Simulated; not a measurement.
Reaction (formal exchange of groups at a C–O bond): `CCO` + `CCCCCS` → `CCCCCCCS` + H₂O

Program: an electronic-structure code. Geometries: PBE0-D4/def2-TZVP. ΔE: electronic, gas phase. CCSD(T)/CBS adds triple-zeta CCSD(T) − MP2 to the extrapolated MP2 energy (def2 sets, frozen cores). This one scheme is used for every species. DFT in def2-TZVPP. Each species was taken in one conformer, which may not be the lowest.

```
     level  ΔE (kcal/mol)
    B97M-V           -8.3
r2SCANh-D4           -8.6
```

(1) What does CCSD(T)/CBS give? (Estimate.)

Largest T1 diagnostic among the species: 0.009.

Answers

(1) Computed: -11.1 kcal/mol. The listed levels differ from it by 2.8, 2.5 kcal/mol.

In def2-TZVPP, CCSD(T) changes the Hartree–Fock value by −4.5 kcal/mol (the triples alone add −0.4 kcal/mol) and MP2 changes it by −6.0 kcal/mol. From BLYP to BHLYP (50 % exact exchange), in def2-TZVPP and without D4, ΔE moves by −1.7 kcal/mol. Leaving LDA and LC-ωPBE aside and taking each functional with its dispersion term where it has one, the values, not all of them listed here, spread over 2.3 kcal/mol, from PBE-QIDH to BLYP-D4. LDA lies −1.8 kcal/mol from PBE without D4.

CCSD(T)/CBS has its own doubt, a few kJ/mol and more with outer-core shells, so smaller differences from it don't rank the levels.

Wall-clock times of runs on species here (3 to 24 atoms): BLYP-D4/def2-TZVPP single point (4 runs), 0.2 to 9 s each on 2 to 4 threads, plus one NVIDIA H100 GPU for 2 of the runs; PBE0-D4/def2-TZVP vibrational analysis (2 runs), 0.8 to 63 s each on 2 threads. The processor was AMD EPYC 7R13 (where recorded). Some hosts and some GPUs were shared, and the program was a development build.
